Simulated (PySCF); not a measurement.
Intended: C2H3O2, doublet, geometry from GFN2-xTB, CASSCF(9,7)/STO-3G run with PySCF.

The PySCF input:
```python
from pyscf import gto, scf, mcscf
import numpy

mol = gto.Mole()
mol.atom = '''
    C    -0.24174372    0.21438932    0.00455158
    O     0.23038029    1.31548410    0.01249130
    O    -1.27974546   -0.38217417    0.00729602
    C     1.02387385   -0.90543389   -0.01924901
    H     1.94922038   -0.34541071   -0.02138327
    H     0.88457216   -1.49737251    0.87617804
    H     0.86834805   -1.47742881   -0.92490868
'''
mol.basis = 'sto-3g'
mol.spin = 1
mol.verbose = 3
mol.build()

mf = scf.ROHF(mol)
mf.kernel()
mc = mcscf.CASSCF(mf, 7, 10)
mc.fix_spin_(ss=0.75)
mc.kernel()
occ = numpy.linalg.eigvalsh(mc.fcisolver.make_rdm1(mc.ci, mc.ncas, mc.nelecas))[::-1]
ss = mc.fcisolver.spin_square(mc.ci, mc.ncas, mc.nelecas)[0]
print('natural occupations', occ.round(4), ' <S^2>', round(ss, 4))
```

What the program printed (banner, timings and long lists left out):

```
converged SCF energy = -224.093490440548
Traceback (most recent call last):
  File "input.py", line 23, in <module>
  File "site-packages/pyscf/mcscf/mc1step.py", line 870, in kernel
  File "site-packages/pyscf/mcscf/casci.py", line 875, in check_sanity
  File "site-packages/pyscf/mcscf/casci.py", line 825, in ncore
AssertionError
```

### Question
Why isn't this the intended calculation, and what should change?

### Answer
The active electrons leave an odd number for the core. The run stops with an error: `AssertionError`. Mend: 9 active electrons.
```diff
 mf.kernel()
-mc = mcscf.CASSCF(mf, 7, 10)
+mc = mcscf.CASSCF(mf, 7, 9)
 mc.fix_spin_(ss=0.75)
```
The mended run converges to -224.22766 Eh.
